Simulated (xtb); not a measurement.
xtb input:

```bash
xtb mol.xyz --gfn 2 --ohess tight --chrg -1 --uhf 0
```
mol.xyz:
```
4

C      0.08778865    -0.01834746    -0.02392672
N      1.23045628    -0.26541189    -0.00247969
H     -0.83251753    -0.77479482     0.00311220
H     -0.48631736     1.10204788     0.00258888
```

Task: What final total energy does it print?

Result: -6.15382 Eh (GFN2-xTB).
